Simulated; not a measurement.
Ionisation ladder of germanium, from Ge22+ to Ge31+. Each ion is in the ground configuration listed by NIST, and IE = E(next ion) - E(this ion), with E = 0 for the bare nucleus. Method: scalar-relativistic Kohn-Sham, PBEsol, spin-polarised, spherical densities, finite nucleus; open shells are filled with parallel spins first; Fermi nuclear charge, rms radius 4.0742 fm; computed with a radial shooting solver on a logarithmic mesh with Libxc functionals.

species  configuration  E (hartree)  IE, Delta-SCF (eV)  <r> HOMO (bohr)  IE, NIST (eV)       kind  error (eV)
Ge22+             [Ne]  -1802.62818              2188.9            0.180         2178.2       exp.       +10.7
Ge23+     [He] 2s2 2p5  -1722.18738              2310.6            0.177           2304  semi-emp.        +6.6
Ge24+     [He] 2s2 2p4  -1637.27601              2431.2            0.175           2439  semi-emp.        -7.8
Ge25+     [He] 2s2 2p3  -1547.93159              2598.6            0.171           2575  semi-emp.       +23.6
Ge26+     [He] 2s2 2p2  -1452.43315              2729.1            0.169           2737  semi-emp.        -8.0
Ge27+     [He] 2s2 2p1  -1352.14055              2858.2            0.167           2882  semi-emp.       -23.7
Ge28+         [He] 2s2  -1247.10389              3069.4            0.193           3074  semi-emp.        -4.6
Ge29+         [He] 2s1  -1134.30678              3195.8            0.192         3194.3     theory        +1.6
Ge30+             [He]  -1016.86159             13559.8           0.0466        13557.4     theory        +2.4
Ge31+              1s1   -518.54749             14110.4           0.0461        14119.4     theory        -9.0

Reference values: NIST Atomic Spectra Database (exp. = measured, semi-emp. = semi-empirical, theory = theoretical value adopted there). The ionisation energy per charge of the ion left behind rises most, in proportion, at Ge30+ ([He]), from 106.53 to 437.41 eV. Against the entries that are not theoretical the mean signed error is 0.0 % and the largest +0.9 %. Open shells are spherical and high-spin; term and fine-structure splittings are not resolved.

Time and hardware: 10 timed runs behind this needed 0.03 to 0.07 s of wall time each (median 0.06 s), on one thread (processor not recorded).
